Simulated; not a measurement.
The numbers below are computed, except where a source is named.
Am XLIII, configuration [Kr] 4d10 4f7. Code: a radial shooting solver on a logarithmic mesh with Libxc functionals. Model: scalar-relativistic Kohn-Sham, r2SCAN, spin-polarised, spherical densities, finite nucleus; open shells are filled with parallel spins first (spin-orbit coupling, left out, can overturn this in heavy ions); meta-GGA in the generalised Kohn-Sham scheme; Fermi nuclear charge, rms radius 5.9048 fm.

Normalised radial functions P(r) = r R(r), r in bohr:

r	4s down	4p up	4f up
0.00189	0.4772	0.0362	0.0000
0.002442	0.5343	0.0540	0.0000
0.003154	0.5838	0.0803	0.0000
0.004074	0.6162	0.1184	0.0000
0.005263	0.6186	0.1730	0.0001
0.006798	0.5742	0.2491	0.0001
0.008781	0.4640	0.3514	0.0003
0.01125	0.2792	0.4772	0.0008
0.01454	0.0032	0.6292	0.0020
0.01878	-0.3384	0.7839	0.0050
0.02426	-0.6814	0.8981	0.0120
0.03133	-0.9080	0.9011	0.0279
0.04047	-0.8653	0.7054	0.0625
0.05228	-0.4373	0.2500	0.1335
0.06753	0.3265	-0.4190	0.2685
0.08654	1.0768	-1.0497	0.4922
0.1118	1.3261	-1.2854	0.8410
0.1444	0.6386	-0.7504	1.2857
0.1865	-0.7596	0.4710	1.7194
0.241	-1.9638	1.6963	1.9583
0.3113	-2.1468	2.1134	1.8304
0.4021	-1.4134	1.5832	1.3410
0.5194	-0.5680	0.7389	0.7230
0.6656	-0.1362	0.2116	0.2725
0.8597	-0.0157	0.0305	0.0598
1.111	-0.0008	0.0019	0.0067
1.435	0.0000	0.0000	0.0003

4s down: eigenvalue -3124.7 eV, 3 radial nodes at r = 0.0146, 0.0611, 0.164 bohr, <r> = 0.295 bohr, 90 % of the charge inside 0.419 bohr. 4p up: eigenvalue -2739.9 eV, 2 radial nodes at r = 0.0579, 0.171 bohr, <r> = 0.313 bohr, 90 % of the charge inside 0.449 bohr. 4f up: eigenvalue -1990.5 eV, 0 radial nodes, <r> = 0.297 bohr, 90 % of the charge inside 0.446 bohr.

Cost: the run behind this took 0.19 s of wall time on one thread (processor not recorded).
